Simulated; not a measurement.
Caution: the restricted solution is unstable towards spin-unrestricted or complex orbitals, so a lower solution exists and this singlet may not be the ground state.  By single points with CAM-B3LYP-D3(BJ)/def2-SVP it is the lowest of the spin states computed. Its broken-symmetry solution at this geometry lies 0.81 eV below the relaxed state of multiplicity 3.

[3]rhombene `c1cc2cc3ccc4cc5cccc6cc7ccc8cc(c1)c2c1c3c4c(c56)c7c81` (charge 0, multiplicity 1)

Method: CAM-B3LYP-D3(BJ)/def2-SVP // PBE-D3(BJ)/def2-SVP run with an electronic-structure code.

```
Item                                                                   Result
---------------------------------------------------------------  ------------
HOMO                                                                 -5.72 eV
dipole moment                                                          0.00 D
LUMO                                                                 -1.91 eV
HOMO–LUMO gap                                                         3.81 eV
fall of the energy when the singlet is solved spin-unrestricted      0.042 eV
<S²> of the broken-symmetry singlet                                     0.508
total energy                                                     -31301.95 eV
```

```xyz
44

C     -4.9204    -2.8424    -0.0040
C     -4.9302    -1.4415    -0.0035
C     -3.7173    -0.7068    -0.0023
C     -3.6896     0.7199    -0.0015
C     -2.4928     1.4355    -0.0003
C     -2.4549     2.8810     0.0008
C     -1.2693     3.5659     0.0021
C      0.0018     2.8766     0.0022
C      1.2196     3.5558     0.0032
C      2.4694     2.8670     0.0030
C      3.7117     3.5508     0.0037
C      4.9204     2.8424     0.0031
C      4.9302     1.4415     0.0019
C      3.7173     0.7068     0.0014
C      3.6896    -0.7199     0.0005
C      2.4928    -1.4355     0.0000
C      2.4549    -2.8810    -0.0006
C      1.2693    -3.5659    -0.0010
C     -0.0018    -2.8766    -0.0011
C     -1.2196    -3.5558    -0.0019
C     -2.4694    -2.8671    -0.0023
C     -3.7117    -3.5508    -0.0033
C     -2.4703    -1.4270    -0.0017
C     -1.2356    -0.7138    -0.0007
C     -1.2344     0.7191     0.0001
C     -0.0063     1.4286     0.0011
C      1.2356     0.7138     0.0011
C      2.4703     1.4270     0.0018
C      1.2344    -0.7191     0.0002
C      0.0063    -1.4286    -0.0005
H     -5.8734    -3.3929    -0.0049
H     -5.8847    -0.8931    -0.0040
H     -4.6458     1.2670    -0.0019
H     -3.4127     3.4241     0.0006
H     -1.2612     4.6669     0.0029
H      1.2234     4.6574     0.0042
H      3.7135     4.6516     0.0047
H      5.8734     3.3929     0.0035
H      5.8848     0.8931     0.0014
H      4.6458    -1.2670     0.0002
H      3.4127    -3.4241    -0.0006
H      1.2612    -4.6669    -0.0014
H     -1.2234    -4.6575    -0.0022
H     -3.7136    -4.6516    -0.0037
```
